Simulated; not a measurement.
Someone meant to run the program with R2SCAN/STO-3G on CaF2, charge -1, doublet, at a GFN2-xTB geometry (such geometries of metal compounds can be far from the true shape) (a state made from the parent by changing its charge; the spin is typed, not shown lowest) (a gas-phase anion, which may not be bound at this level).

The input:
Input:
```yaml
crystal:
  periodic: [false, false, false]
  atoms:
    - {symbol: Ca, position_ang: [0.00000000, 0.00000000, 0.00000000]}
    - {symbol: F, position_ang: [0.00000000, 0.00000000, 1.88609121]}
    - {symbol: F, position_ang: [-0.00000000, -0.00000000, -1.88609121]}
basis:
  gaussian:
    orbitals: STO-3G
hamiltonian:
  xc: r2scan
total_charge: -1
magnetization: {spin_polarized: true, initial_magnetization: 1}
accuracy: tight
```

It wrote (shortened):

```
Error: YAML parse error: error: line 14 column 1: unknown variant `tight`, expected one of low, medium, high
  --> <input>:14:1
   |
12 | total_charge: -1
13 | magnetization: {spin_polarized: true, initial_magnetization: 1}
14 | accuracy: tight
   | ^ unknown variant `tight`, expected one of low, medium, high
```

Why isn't this the intended calculation, and what should change?

accuracy has a value that isn't offered. The program stops before any SCF cycle: `Error: YAML parse error: error: line 14 column 1: unknown variant 'tight', expected one of low, medium, high`. Mend: low, medium or high.
```diff
 magnetization: {spin_polarized: true, initial_magnetization: 1}
-accuracy: tight
```
The mended run converges to -867.16460 Eh.
